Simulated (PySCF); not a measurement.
Members of one series of related molecules.

All values: PBE0/pcSseg-1 (PySCF) at GFN2-xTB geometries, gas phase, one conformer each.

(1) Rank by the lowest Hirshfeld charge on any atom, highest value first.
A. `O=CO/C(=C\[SiH3])C[SiH3]`
B. `C=CC/C(=C/[SiH3])C[SiH3]`
C. `[SiH3]/C=C/C[SiH3]`
D. `C=N/C(=C\[SiH3])C[SiH3]`

(2) Rank by LUMO energy, lowest first.
A. `[SiH3]/C=C/C[SiH3]`
B. `[SiH3]/C=C(/Cl)C[SiH3]`
C. `FC/C(=C\[SiH3])C[SiH3]`
D. `C=N/C(=C\[SiH3])C[SiH3]`
E. `N#CC/C(=C/[SiH3])C[SiH3]`

Answers

(1) C (-0.154 e), B (-0.165 e), D (-0.176 e), A (-0.223 e).

(2) D (-1.19 eV), E (-0.90 eV), B (-0.72 eV), C (-0.56 eV), A (-0.24 eV).

All values together:

```csv
SMILES,change,formula,μ (D),HOMO (eV),LUMO (eV),lowest IAO charge (e),highest IAO charge (e),lowest Hirshfeld charge (e),highest Hirshfeld charge (e)
[SiH3]/C=C/C[SiH3],parent,C3H10Si2,1.04,-7.29,-0.24,-0.535 (C),+0.614 (Si),-0.154 (C),+0.321 (Si)
C=N/C(=C\[SiH3])C[SiH3],H on C replaced by N=CH2,C4H11NSi2,1.34,-6.75,-1.19,-0.538 (C),+0.620 (Si),-0.176 (C),+0.312 (Si)
C=CC/C(=C/[SiH3])C[SiH3],H on C replaced by allyl,C6H14Si2,1.02,-7.00,-0.51,-0.535 (C),+0.611 (Si),-0.165 (C),+0.320 (Si)
CC(C)/C(=C\[SiH3])C[SiH3],H on C replaced by iPr,C6H16Si2,1.37,-6.96,-0.35,-0.539 (C),+0.614 (Si),-0.166 (C),+0.319 (Si)
[SiH3]/C=C(/Cl)C[SiH3],H on C replaced by Cl,C3H9ClSi2,1.23,-7.30,-0.72,-0.540 (C),+0.616 (Si),-0.170 (C),+0.318 (Si)
O=CO/C(=C\[SiH3])C[SiH3],H on C replaced by OCHO,C4H10O2Si2,2.27,-7.36,-0.63,-0.543 (C),+0.615 (Si),-0.223 (O),+0.320 (Si)
FC/C(=C\[SiH3])C[SiH3],H on C replaced by CH2F,C4H11FSi2,2.61,-7.21,-0.56,-0.538 (C),+0.614 (Si),-0.159 (C),+0.323 (Si)
CCC/C(=C\[SiH3])C[SiH3],H on C replaced by nPr,C6H16Si2,1.36,-6.95,-0.35,-0.533 (C),+0.613 (Si),-0.167 (C),+0.319 (Si)
N#CC/C(=C/[SiH3])C[SiH3],H on C replaced by CH2CN,C5H11NSi2,3.35,-7.65,-0.90,-0.541 (C),+0.609 (Si),-0.228 (N),+0.324 (Si)
```

Conformers: `[SiH3:1]/[CH:2]=[CH:3]/[CH2:4][SiH3:5]` with C2–C3–C4–Si5 107°; `[CH2:1]=[N:2]/[C:3](=[CH:4]\[SiH3:5])[CH2:6][SiH3:7]` with C1–N2–C3–C4 -53°, N2–C3–C6–Si7 65°; `[CH2:1]=[CH:2][CH2:3]/[C:4](=[CH:5]/[SiH3:6])[CH2:7][SiH3:8]` with C1–C2–C3–C4 -116°, C2–C3–C4–C5 96°, C3–C4–C7–Si8 -84°; `[CH3:1][CH:2]([CH3:3])/[C:4](=[CH:5]\[SiH3:6])[CH2:7][SiH3:8]` with C1–C2–C4–C5 127°, C2–C4–C7–Si8 104°; `[SiH3:1]/[CH:2]=[C:3](/[Cl:4])[CH2:5][SiH3:6]` with C2–C3–C5–Si6 -101°; `[O:1]=[CH:2][O:3]/[C:4](=[CH:5]\[SiH3:6])[CH2:7][SiH3:8]` with O1–C2–O3–C4 1°, C2–O3–C4–C5 -55°, O3–C4–C7–Si8 -79°; `[F:1][CH2:2]/[C:3](=[CH:4]\[SiH3:5])[CH2:6][SiH3:7]` with F1–C2–C3–C4 28°, C2–C3–C6–Si7 89°; `[CH3:1][CH2:2][CH2:3]/[C:4](=[CH:5]\[SiH3:6])[CH2:7][SiH3:8]` with C1–C2–C3–C4 179°, C2–C3–C4–C5 -94°, C3–C4–C7–Si8 85°; `[N:1]#[C:2][CH2:3]/[C:4](=[CH:5]/[SiH3:6])[CH2:7][SiH3:8]` with C2–C3–C4–C5 -115°, C3–C4–C7–Si8 81°.

Give the shifts from the parent, `[SiH3]/C=C/C[SiH3]`.

```
                   SMILES  change in μ (D)  change in HOMO (eV)  change in LUMO (eV)
  C=N/C(=C\[SiH3])C[SiH3]            +0.30                +0.54                -0.95
 C=CC/C(=C/[SiH3])C[SiH3]            -0.02                +0.29                -0.27
CC(C)/C(=C\[SiH3])C[SiH3]            +0.33                +0.33                -0.11
   [SiH3]/C=C(/Cl)C[SiH3]            +0.19                -0.01                -0.48
 O=CO/C(=C\[SiH3])C[SiH3]            +1.23                -0.07                -0.39
   FC/C(=C\[SiH3])C[SiH3]            +1.57                +0.08                -0.32
  CCC/C(=C\[SiH3])C[SiH3]            +0.32                +0.34                -0.11
 N#CC/C(=C/[SiH3])C[SiH3]            +2.31                -0.36                -0.66
```

Cost: 9 timed runs behind this (PBE0/pcSseg-1 NMR shielding; inputs of 15 to 24 atoms) needed 21 to 69 s of wall time each (median 37 s), on one thread of various Arm Neoverse and Intel Xeon processors. The hosts were shared with other jobs.
